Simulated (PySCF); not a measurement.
ClSn, charge +1, singlet, at a GFN2-xTB geometry (such geometries of metal compounds can be far from the true shape) (core potentials on Sn). Base run: DF-M062X/def2-TZVPD in PySCF.

PySCF was given this input:
```python
from pyscf import gto, scf, dft
import numpy

mol = gto.Mole()
mol.atom = '''
    Sn   -0.000000   -0.000000   -0.582865
    Cl    0.000000    0.000000    1.714309
'''
mol.basis = 'def2-tzvpd'
mol.ecp = {'Sn': 'def2-tzvpd'}
mol.charge = 1
mol.spin = 0
mol.verbose = 4
mol.build()
print('smallest overlap eigenvalue', numpy.linalg.eigvalsh(mol.intor('int1e_ovlp'))[0])

mf = dft.RKS(mol)
mf.xc = 'm062x'
mf = mf.density_fit(auxbasis='def2-universal-jkfit')
mf.kernel()
```

The base run was repeated with changes; each row names its change, and settings that it needs were set with it.

```
change                               ΔE vs base (mEh)  basis functions  orbitals kept  SCF cycles        outcome
-----------------------------------  ----------------  ---------------  -------------  ----------  -------------
base                                            0.000              102            102          10      converged
remove_linear_dep_ threshold = 1e-4             0.000              102            102          10      converged
remove_linear_dep_ threshold = 1e-8             0.000              102            102          10      converged
remove_linear_dep_ threshold = 1e-6             0.000              102            102          10      converged
remove_linear_dep_ threshold = 1e-2                 -              102              -          50  not converged
cart = on                                  (withheld)       (withheld)     (withheld)          10      converged
remove_linear_dep_ threshold = 1e-5             0.000              102            102          10      converged
remove_linear_dep_ threshold = 1e-3             0.000              102            102          10      converged
```

### Question
Complete the blanks.

### Answer

- cart = on, ΔE vs base (mEh): -2.126
- cart = on, basis functions: 118
- cart = on, orbitals kept: 118
